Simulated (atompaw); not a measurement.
# PBEsol PAW (atompaw) dataset for boron (B), non-relativistic all-electron reference.

- Element: boron (B)
- Generator: atompaw 4.2.0.5
- Type: PAW
- Functional: PBEsol
- Relativity: non-relativistic
- Frozen core: [He]
- Valence charge: 3
- Reference configuration: 2s1.75 2p1.25
- Partial waves: 2s (bound): rc 2.25 bohr; 2s channel at -0.25 Ry: rc 2.25 bohr; 2p (bound): rc 2.25 bohr; 2p channel at 0.3 Ry: rc 2.25 bohr; 3d channel at 0.3 Ry: rc 1.65 bohr
- Local potential: ultrasoft scheme with l = 3 at 1 Ry, radius 1.75 bohr
- Core correction: smooth core density matched at 1.20 bohr
- Augmentation charge: besselshape compensation charge, radius 2.10 bohr; PAW radius 2.25 bohr; waves and projectors: custom polynom vanderbiltortho

All-electron outer shells of the reference configuration (PBEsol, non-relativistic, ld1.x):

| shell | level (eV) | outermost node (bohr) | outermost maximum (bohr) |
| --- | --- | --- | --- |
| 2s | -9.49 | 0.46 | 1.52 |
| 2p | -3.68 | – | 1.57 |

Results:

| Property | Result |
| --- | --- |
| Cutoffs needed | 10 Ry and 12 Ry (the cutoffs (Ry, on a coarse ladder) from which the occupation-weighted sum of valence levels, in a spherical-Bessel basis at the reference potential, stays within 10 and 1 mRy of its value at 400 Ry) |
| Ghost test | no extra level below or beside the all-electron valence levels (s, p, d, f tested) (spherical-Bessel basis up to 400 Ry, 20 bohr box) |
| Lowest eigenvalue of the overlap operator | 0.44 (s channel) |
| Overlap eigenvalues printed by atompaw (projector basis) | 0.132, 0.231, 56.4, 565, 569 |
| Share of each valence orbital outside the PAW sphere | 2s 31 %, 2p 43 % |

Generation and tests took about 0.36 s on one core of a shared server CPU.
